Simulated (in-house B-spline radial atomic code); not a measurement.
RPA and G0W0 on r2SCAN: Lr+

Configuration [Rn] 5f14 7s2, mean-field start r2SCAN. Computed with a B-spline radial code for spherical atoms: all electrons, scalar-relativistic (spin-free one-electron X2C), finite nucleus, each spin shell either full or empty, empty states to l = 9 with an (l + 1/2)⁻⁴ tail; G0W0 by contour deformation at full frequency.

Without the two-electron picture change, the correlation of inner shells comes somewhat too large for so heavy an element.

Command:
```bash
python run_gw.py task.json out
```
Settings (radii: box in bohr, nucleus in fm):
```
Z                        103
electrons                102
configuration            [Rn] 5f14 7s2
hamiltonian              x2c
method                   r2scan
lmax                     9
rms_radius               5.94651
spin_polarised           False
box_radius               23.78
intervals                69
ion_configuration        [Rn] 5f14 7s1
```

Cost of the run: 18 s on 1 thread of Arm Neoverse V2 (shared host).

Energies (hartree):

```tsv
term	value
mean-field total	-37553.97100
Hartree-Fock functional on these orbitals	-37543.32592
direct second order	-11.54
second-order exchange	2.7563
SOSEX correction	2.5537
```

(1) What is the RPA correlation energy, and what remains with SOSEX?

Quasi-particle levels (eV):

| level | occupied | mean field | Σx - vxc | Σc | QP weight | G0W0 |
| --- | --- | --- | --- | --- | --- | --- |
| 7s | yes | -11.470 | -1.69 | ? | ? | ? |
| 6d | no | -7.825 | 5.21 | -2.54 | 0.733 | -5.149 |

G0W0 = mean field + (Σx - vxc) + Σc, with Σc (partial-wave tail included) taken at the quasi-particle energy. Only the outer levels were computed. Levels of low weight are left out.

(2) Where does G0W0 put 7s?

(3) What does it cost to remove one electron (to [Rn] 5f14 7s1) by differences of total energies, each species on its own start (correlation terms add to the Hartree-Fock functional)?

## Answers

(1) RPA gives -9.8783 hartree (-2.64 eV per electron); RPA + SOSEX gives -7.3246, and the second-order doubles -8.7836 hartree (no singles). SOSEX takes back 26 % of the RPA value.

(2) At -14.767 eV, with Σc = -1.61 eV and a quasi-particle weight of 0.915. The tabulated removal energy is 14.54 ± 0.04 eV (NIST, tabulated theory); the calculation leaves out spin-orbit coupling, Breit and QED terms, and what these don't explain is the method's own error.

(3) r2SCAN 14.157 eV, Hartree-Fock functional 12.963 eV, + RPA 14.820 eV, + RPA + SOSEX 14.438 eV, + second order 15.926 eV. Tabulated: 14.54 ± 0.04 eV (NIST, tabulated theory); the calculation leaves out spin-orbit coupling, Breit and QED terms, and what these don't explain is the method's own error.
